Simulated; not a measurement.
Trial structure: C2H5ClSi2 (intended: SMILES [SiH3][SiH2]C#CCl), torsions set: H6-Si1-Si2-C3 = 120 deg.

```xyz
10

Si    -1.6608     0.0025    -0.6390
Si     0.5640    -0.0693    -0.8111
C      1.2943     0.0214     0.8480
C      1.7774     0.0816     1.9503
Cl     2.4694     0.1681     3.5308
H     -2.1685     1.1721    -1.3714
H     -2.2336    -1.2235    -1.2142
H     -2.0389     0.1058     0.7781
H      1.0308     1.0694    -1.6156
H      0.9658    -1.3280    -1.4560
```
Charge 0, spin multiplicity 1.

Method: PBE0/def2-TZVP, restricted.

After 8 energy evaluations the energy has fallen by 26.71 kJ/mol and the intended bonds are there. The end point (Cs): first-order saddle, 102i cm⁻¹. The set torsions now read 120°. The lowest imaginary mode moves mainly H7, H6, H8. The symmetry of the start probably held the run here.
Pushed off the saddle, the structure relaxes by a further 4.44 kJ/mol and now the bonds are those of the previous point (now against before: another conformation, C–Si–Si–H torsions 60/180° against 0/120°). The end point (Cs): minimum. The set torsions now read 180°.

Final geometry:
```xyz
10

Si    -1.7158     0.0133    -0.6292
Si     0.6177     0.1377    -0.8013
C      1.3600    -0.0521     0.8497
C      1.8138    -0.1827     1.9637
Cl     2.4320    -0.3573     3.4548
H     -2.3288     0.1707    -1.9763
H     -2.1171    -1.3039    -0.0682
H     -2.2207     1.0937     0.2588
H      1.0279     1.4505    -1.3663
H      1.1317    -0.9395    -1.6879
```

Bonds are judged by distance (1.2 times the sum of covalent radii, 1.32 for bridging hydrogen, 1.5 where pieces are held stiffly; atoms across a flat four-ring of two O, N, S or halogen bridges, and doubly bridged s-block atoms, are not joined).
